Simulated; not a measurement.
Reactions of CH$_{7}$FO$_{2}$Si$_{2}$ (`O[SiH2]C[SiH](O)F`).

Isolated molecules relaxed with PBE0-D4/def2-TZVP; ΔE leaves out vibrations. CCSD(T)/CBS is the MP2 limit (def2-TZVPP, def2-QZVPP) plus CCSD(T) − MP2 in def2-TZVPP, frozen cores. This one scheme is used for every species. Functionals use def2-TZVPP. def2 core potentials past Kr. For Sn outer-core shells are correlated without core-valence functions, which leaves a few kJ/mol of doubt a bond. One conformer a species, not always the lowest.

```tsv
reaction	CCSD(T)/CBS(def2) (kJ/mol)
`O[SiH2]C[SiH](O)F` + `OC(O)F` → `O[SiH2]OC(O)F` + `C[SiH](O)F`	?
`O[SiH2]C[SiH](O)F` + `C[O][Sn]([CH3])([SH])[Cl]` → `O[SiH2]C[SiH](O)Cl` + `C[O][Sn]([CH3])([F])[SH]`	80
`O[SiH2]C[SiH](O)F` + `CNBS` → `O[SiH](F)NBS` + `CC[SiH2]O`	-59
`O[SiH2]C[SiH](O)F` + NH₃ → `N[SiH](O)F` + `C[SiH2]O`	-43
```

(1) Fill in the missing values. (Best estimate.)

Largest T1 diagnostic: 0.013, for `C[O][Sn]([CH3])([F])[SH]`.

Results:

(1) The program gave: `O[SiH2]C[SiH](O)F` + `OC(O)F` → `O[SiH2]OC(O)F` + `C[SiH](O)F`: -89.1 kJ/mol.

Wall times of runs on species here: PBE0-D4/def2-TZVP vibrational analysis (8 runs), 7.5 s to 3 min each. They ran on 2 to 4 threads of various AMD EPYC, Arm Neoverse and Intel Xeon processors (where recorded). Some shared hosts; development build.
